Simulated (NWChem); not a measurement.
```tsv
	SMILES	formula	geometry optimised at
A	Cl[Si@H](C=C)F	C2H4ClFSi	PBE0/def2-SVP
B	C[Si]S	CH4SSi, singlet	B3LYP/6-31G* (spherical d)
C	[ZrH3][Br]	ZrH3Br	PBE0/def2-SVP
D	[NH]=[Mo](=[O])([OH])[Cl]	MoNH2O2Cl	PBE0/def2-SVP
```

Problem. Rank by dipole moment, lowest first, as NWChem gives it at M06-2X/def2-SVP; def2 core potentials past Kr. Flexible species stand in one conformer each, which need not be the lowest.

Solution. B (0.48 D), C (0.80 D), A (2.21 D), D (3.45 D)
